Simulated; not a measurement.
GaMe2Ph (C₈H₁₁Ga), relaxed as a singlet with RKS PBE-D4/def2-SVP, starting from the GFN2-xTB geometry. Force threshold 0.03 eV/Å.

Start:

```xyz
20

Ga   -1.514   -0.168   -0.362
C    -2.908    0.768    0.809
H    -2.629    1.804    1.022
H    -3.031    0.259    1.770
H    -3.884    0.777    0.315
C    -2.012   -1.302   -1.992
H    -1.479   -2.257   -1.997
H    -1.771   -0.789   -2.929
H    -3.085   -1.515   -2.000
C     0.454    0.048    0.109
C     1.449   -0.476   -0.715
C     2.788   -0.330   -0.396
C     3.153    0.344    0.757
C     2.179    0.870    1.590
C     0.842    0.723    1.265
H     1.161   -1.006   -1.620
H     3.549   -0.741   -1.046
H     4.198    0.459    1.008
H     2.466    1.394    2.492
H     0.077    1.136    1.918
```

Task: Estimate the energy that the relaxation releases and the steps that it takes.

Result: 18.4 kJ/mol, in 4 steps; 7.5 s on 2 threads of AMD EPYC 7R13 on a shared host and a share (18 GiB) of an NVIDIA H100 80GB HBM3. No frequencies were taken in this run, so the end may be a saddle point.

Task: Does the start keep its bonding and symmetry?

Result: By distances, no bond broke or formed. The bond that changes most is Ga1–C6, from 2.05 to 1.98 Å (atoms count from 1). Point group C2 at the start, C2 at the end, both within 0.05 Å.

Task: Predict the relaxed structure.

Result: 
```xyz
20

Ga   -1.520   -0.165   -0.365
C    -2.865    0.734    0.783
H    -2.546    1.763    1.045
H    -2.971    0.175    1.738
H    -3.865    0.781    0.307
C    -1.993   -1.261   -1.950
H    -1.404   -2.201   -1.977
H    -1.746   -0.699   -2.877
H    -3.070   -1.514   -1.984
C     0.391    0.042    0.094
C     1.405   -0.510   -0.725
C     2.764   -0.362   -0.404
C     3.137    0.341    0.754
C     2.150    0.896    1.584
C     0.793    0.748    1.253
H     1.129   -1.070   -1.634
H     3.538   -0.798   -1.056
H     4.202    0.457    1.009
H     2.441    1.448    2.492
H     0.030    1.196    1.912
```
Bond lengths: 6 × C–C 1.40 to 1.42 Å; 3 × C–Ga 1.98 Å; 11 × C–H 1.10 to 1.11 Å.
